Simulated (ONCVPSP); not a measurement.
**indium: ONCV pseudisation with PBE, fully relativistic reference atom.**

```json
{"Element": "indium", "Generator": "ONCVPSP 4.0.1", "Type": "optimised norm-conserving Vanderbilt (ONCV)", "Functional": "PBE", "Relativity": "fully relativistic", "Frozen core": "[Ar] 3d10", "Valence charge": "21", "Reference configuration": "4s2 4p6 4d10 5s2 5p1", "Partial waves": "4s+5s: rc 1.30 bohr, ncon 3, nbas 6, qcut 11 1/bohr, 2 projectors; 4p+5p: rc 1.50 bohr, ncon 4, nbas 7, qcut 11.3 1/bohr, 2 projectors; 4d: rc 1.30 bohr, ncon 5, nbas 10, qcut 9.5 1/bohr, local", "Local potential": "the d channel", "Core correction": "none"}
```

Open shells are filled in proportion to 2j + 1.

Results:

```
Cutoffs needed      : 40 Ha and 46 Ha (the cutoffs (Ha) at which the residual kinetic energy of the hardest occupied pseudo-wave falls to 1 and 0.1 mHa per electron)
Ghost test          : no bound ghost flagged; GHOST(+) flagged for s at 523.9 eV
Configuration tests : 1 of 4 tests not solved or not reliable
```

The potential misses its own reference levels by up to 0.5 eV.

Generation and tests took about 4.5 s on one core of a shared server CPU.
